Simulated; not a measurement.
All-electron atom: the curium ion Cm2+ in [Rn] 5f8.

Calculated with a radial shooting solver on a logarithmic mesh with Libxc functionals: scalar-relativistic Kohn-Sham, LDA (Slater exchange, VWN5 correlation), spin-polarised, spherical densities, finite nucleus; open shells are filled with parallel spins first (spin-orbit coupling, left out, can overturn this in heavy ions); Fermi nuclear charge, rms radius 5.8153 fm; hard spherical wall at 3 bohr.

Energy parts (eV):
part                       energy
total                  -848525.50
kinetic                1015182.99
electron-nucleus      -2164089.28
Hartree                 313865.07
exchange-correlation    -13484.28

Orbitals (lengths in bohr, moments of r in powers of bohr; <r^-3> diverges for s and p1/2; r(max) is where P^2 peaks; r(90%) holds 90 % of the orbital's charge):
orbital	occ.	eigenvalue (eV)	r(max)	<r^4>	r(90%)	<r^-3>
1s up	1	-128606.6	0.007518	1.561e-07	0.0238	-
1s down	1	-128606.6	0.007518	1.561e-07	0.0238	-
2s up	1	-24450.86	0.04522	0.00002091	0.0841	-
2s down	1	-24450.82	0.04522	0.00002091	0.0841	-
2p up	3	-20019.17	0.03910	0.00001986	0.0830	57000
2p down	3	-20019.14	0.03910	0.00001986	0.0830	57000
3s up	1	-6259.136	0.1283	0.0007358	0.204	-
3s down	1	-6258.469	0.1283	0.0007357	0.204	-
3p up	3	-5040.996	0.1321	0.0009055	0.215	14060
3p down	3	-5040.303	0.1321	0.0009054	0.215	14060
3d up	5	-4047.926	0.1082	0.0007028	0.203	1501
3d down	5	-4047.364	0.1082	0.0007027	0.203	1502
4s up	1	-1634.585	0.2850	0.01455	0.428	-
4s down	1	-1634.090	0.2851	0.01455	0.428	-
4p up	3	-1237.131	0.3067	0.02064	0.467	3782
4p down	3	-1236.673	0.3067	0.02062	0.467	3781
4d up	5	-859.8684	0.3093	0.02559	0.495	371.2
4d down	5	-859.3649	0.3093	0.02555	0.495	371.2
4f up	7	-468.5245	0.2660	0.02751	0.505	84.50
4f down	7	-467.8200	0.2661	0.02741	0.505	84.51
5s up	1	-372.7014	0.5855	0.2489	0.866	-
5s down	1	-370.5060	0.5848	0.2469	0.864	-
5p up	3	-247.1491	0.6531	0.4184	0.988	939.0
5p down	3	-244.3983	0.6519	0.4148	0.985	946.1
5d up	5	-121.5855	0.7339	0.8468	1.18	75.70
5d down	5	-118.3586	0.7319	0.8429	1.18	76.37
5f up	7	-9.2340	0.9355	4.259	1.84	8.394
5f down	1	-6.0069	0.9347	4.462	1.87	8.281
6s up	1	-60.1631	1.245	5.498	1.90	-
6s down	1	-57.1422	1.249	5.642	1.92	-
6p up	3	-29.8358	1.491	9.394	2.17	163.7
6p down	3	-27.4123	1.502	9.630	2.19	158.3
6d up	0	2.8135	1.833	14.68	2.38	14.42
6d down	0	4.6317	1.847	14.93	2.39	14.02
7s up	0	20.3027	2.198	19.93	2.54	-
7s down	0	21.9979	2.205	19.98	2.54	-
7p up	0	45.6092	2.313	20.28	2.58	198.3
7p down	0	47.4185	2.319	20.24	2.58	198.8

The highest occupied level is 5f down at -6.007 eV. The density falls to 0.001 e/bohr^3 at r = 2.85 bohr. The electron density at the nucleus is 9.606e+06 e/bohr^3 (large components only). The pressure on the wall is 621 GPa. The spin density at the nucleus is -24.26 e/bohr^3 (1s 0.09, 2s -3.62, 3s -15.76, 4s 11.56, 5s -64.20, 6s 47.67). Spin moment in Bohr magnetons: 6. Summed over all electrons, <r^2> = 49.20 bohr^2, which gives a Langevin (diamagnetic) susceptibility term of -39 x 10^-6 cm^3/mol.

The run behind this took 0.32 s of wall time on one thread (processor not recorded).
